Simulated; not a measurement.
Correlation energies from several functionals, in hartree. Species: Br2+ [Ar] 3d10 4s2 4p3; Sb33+ [Ar]; Po+ [Hg] 6p3; Mn+ [Ar] 3d5 4s1. All-electron calculation, non-relativistic Kohn-Sham, r2SCAN, spin-polarised, spherical densities, point nucleus; meta-GGA in the generalised Kohn-Sham scheme. Program: a radial shooting solver on a logarithmic mesh with Libxc functionals. Every spin shell is full or empty, so the densities are truly spherical. Functionals are evaluated on that one density, not self-consistently.

functional     Br2+     Sb33+      Po+       Mn+
PW92        -3.0379   -2.1291  -8.6982   -1.9983
VWN5        -3.0525   -2.1371  -8.7337   -2.0084
PZ          -3.0319   -2.1337  -8.7045   -1.9866
Chachiyo    -2.9924   -2.1119  -8.6036   -1.9596
LYP         -1.6038  -0.92909  -4.5045   -1.0400
P86         -1.8322   -1.2210  -5.7666   -1.1503
PW91        -1.7521   -1.0232  -5.5055   -1.1094
OP (B88)    -1.5434  -0.93539  -4.4145   -1.0000
TPSS        -1.6137  -0.88439  -5.1281   -1.0168
Tao-Mo      -1.5390  -0.82885  -5.0177  -0.95661

Run times: 4 timed runs behind this took 0.12 to 0.32 s of wall time each, on one thread (processor not recorded).
